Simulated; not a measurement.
Computed with an electronic-structure code on PBE0-D4/def2-TZVP structures; ΔE is electronic, products minus reactants. CBS: MP2 limit from def2 TZ/QZ plus the TZ coupled-cluster correction, frozen cores. Functionals use def2-TZVPP. B3LYP here is the variant with VWN-RPA as its local correlation; programs differ in this. For Br outer-core shells are correlated without core-valence functions, which leaves a few kJ/mol of doubt a bond. Scalar relativity is left out up to krypton. One conformer a species, not always the lowest.

Reaction (redistribution): `C[SiH2]BBr` + `FB1N[SiH2]1` → `C[SiH2]B1N[SiH2]1` + `FBBr`

```csv
level,ΔE (kJ/mol),difference from CCSD(T)/CBS
r2SCAN-D4,-39.9,-1.0
B3LYP-D4,-38.7,0.2
B2PLYP,-40.2,-1.3
SCS-MP2/def2-TZVPP,-41.1,-2.2
CCSD/def2-TZVPP,-38.7,0.2
CCSD(T)/def2-TZVPP,-40.5,-1.6
MP2/def2-QZVPP,-41.7,-2.8
SCS-MP2/def2-QZVPP,-40.1,-1.2
MP2/CBS(def2),-41.0,-2.1
CCSD/CBS(def2),-37.1,1.8
CCSD(T)/CBS,-38.9,0
```

Largest T1 diagnostic among the species: 0.014.

In def2-TZVPP, CCSD(T) changes the Hartree–Fock value by −6.3 kJ/mol (the triples alone add −1.8 kJ/mol) and MP2 changes it by −8.5 kJ/mol.

CCSD(T)/CBS has its own doubt, a few kJ/mol and more with outer-core shells, so smaller differences from it don't rank the levels.

Wall-clock times of runs on species here (4 to 13 atoms): PBE0-D4/def2-TZVPP single point (4 runs), 2.3 to 4 s each on 2 to 4 threads; PBE0-D4/def2-TZVP vibrational analysis (2 runs), 65 to 76 s each on 2 threads. They ran on Arm Neoverse V1 or Intel Xeon at 2.6 GHz (where recorded). Some hosts were shared with other jobs. The program was a development build.
